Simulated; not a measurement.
The gradient vanishes at this geometry of CH5 (charge +1), reached from a start meant as [CH5]+ (point group Cs).

```xyz
6

C     -0.0650     0.1090     0.1244
H      0.1220    -0.0189     1.1792
H      0.9839    -0.4148    -0.2629
H      0.1221     1.0800    -0.3070
H     -1.0485    -0.2702    -0.1560
H      0.2933    -0.8406    -0.5777
```
Charge +1, spin multiplicity 1.

Problem. A frequency calculation with Hartree-Fock/def2-TZVP, restricted follows. What does it show?

Solution. Minimum. Modes (cm⁻¹): 156, 1062, 1365, 1374, 1570, 1582, 1653, 2299, 3068, 3218, 3282, 3358.
